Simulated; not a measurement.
A set of 12 reactions (redistribution), with CCSD(T)/CBS values in kJ/mol:

| reaction | ΔE |
| --- | --- |
| `[SiH3][B]1[O][GeH2]1` + `CC1[SiH2][SiH2]1` → `[BH]1[O][GeH2]1` + `[SiH3]CC1[SiH2][SiH2]1` | 6.2 |
| `B[SiH2]Cl` + `B[O][AlH][OH]` → `BO[SiH2]B` + `[OH][AlH][Cl]` | -16.1 |
| `C[Se][SnH3]` + `NC[Se][SiH3]` → `C[Se][Se][SiH3]` + `N[CH2][SnH3]` | 51.5 |
| `C[SiH](N)BF` + `COBCl` → `CO[SiH](C)N` + `FBBCl` | 25.6 |
| `[F][Al]([SH])[Br]` + `[OH][Ge][OH]` → `[OH][Al]([F])[Br]` + `[OH][Ge][SH]` | -33.3 |
| `BNC(C)O` + `C[SiH2]B[SiH3]` → `BB[SiH2]C` + `CC(O)N[SiH3]` | 87.1 |
| `[Cl][GeH]([Cl])[Cl]` + `FB(Cl)Br` → `[Cl][Ge]([Cl])([Cl])[Cl]` + `FBBr` | 13.7 |
| `[OH][Zr]([OH])([OH])[Cl]` + `C[O][Zn][CH3]` → `[CH3][Zr]([OH])([OH])[OH]` + `C[O][Zn][Cl]` | 70.3 |
| `ClBCl` + `C[SiH]([AlH2])[SbH2]` → `[AlH2][BH]Cl` + `C[SiH](Cl)[SbH2]` | 41.6 |
| `CO[SiH2]S[SiH2]Cl` + `O[SiH](O)[NH][GeH3]` → `O[SiH](O)N[SiH2]Cl` + `CO[SiH2][S][GeH3]` | -45.2 |
| `[BH2][Al]([NH2])[NH2]` + `BCO[SiH3]` → `[NH2][Al]([NH2])[O][SiH3]` + `BCB` | -314.4 |
| `O[SiH2][SnH2][OH]` + `SC[TeH]` → `O[SiH2]C[TeH]` + `[OH][SnH2][SH]` | -129.6 |

Computed with an electronic-structure code on PBE0-D4/def2-TZVP structures; ΔE is electronic, products minus reactants. CCSD(T)/CBS adds triple-zeta CCSD(T) − MP2 to the extrapolated MP2 energy (def2 sets, frozen cores). This one scheme is used for every species. DFT in def2-TZVPP. B3LYP here is the variant with VWN-RPA as its local correlation; programs differ in this. def2 core potentials past Kr. For Br, Ge, Sb, Se, Sn, Te, Zr outer-core shells are correlated without core-valence functions, which leaves a few kJ/mol of doubt a bond. Scalar relativity is left out up to krypton. Each species was taken in one conformer, which may not be the lowest.

Task: Give the mean, mean absolute and largest difference (level minus CCSD(T)/CBS, kJ/mol) for: PBE-D4, PBE0-D4, B3LYP-D4, ωB97M-V, PBE, r2SCAN, PBE0, B3LYP, HF/def2-TZVPP, CCSD(T)/def2-TZVPP, MP2/def2-QZVPP, SCS-MP2/def2-QZVPP, HF/CBS(def2), CCSD/CBS(def2). (Best estimate.)

Result: the program gave:
```tsv
level	mean	mean absolute	largest
PBE-D4	8.1	9.1	21.1
PBE0-D4	4.8	5.2	13.0
B3LYP-D4	1.2	4.2	10.6
ωB97M-V	0.5	2.4	8.6
PBE	8.7	10.0	21.8
r2SCAN	2.6	5.1	12.8
PBE0	5.4	6.1	11.5
B3LYP	2.2	6.1	12.0
HF/def2-TZVPP	-6.2	7.7	-36.7
CCSD(T)/def2-TZVPP	1.7	2.0	7.6
MP2/def2-QZVPP	-1.3	4.1	-16.4
SCS-MP2/def2-QZVPP	-1.7	2.8	-8.4
HF/CBS(def2)	-7.3	8.4	-38.2
CCSD/CBS(def2)	-1.5	1.7	-8.0
```

The largest T1 diagnostic in the set is 0.017, for `[BH]1[O][GeH2]1` (customary mark 0.02).

CCSD(T)/CBS is a level of theory with its own doubt, and the functionals carry their triple-zeta basis error, so these figures describe this set and don't rank the functionals.

Wall-clock times of runs on species here (4 to 15 atoms): PBE-D4/def2-TZVPP single point (48 runs), 0.7 to 10 s each on 2 to 4 threads, plus one NVIDIA H100 GPU for 6 of the runs; B97M-V/def2-TZVPP single point (35 runs), 1.9 to 29 s each on 2 to 4 threads; MP2/def2-QZVPP single point (41 runs), 3.3 to 40 s each on 2 to 4 threads, plus one NVIDIA H100 GPU for 6 of the runs; PBE0-D4/def2-TZVP vibrational analysis (34 runs), 13 s to 4 min each on 2 to 4 threads, plus one NVIDIA H100 GPU for one of the runs. They ran on various AMD EPYC, Arm Neoverse and Intel Xeon processors (where recorded). Some hosts and some GPUs were shared, so the times are rough. The program was a development build.
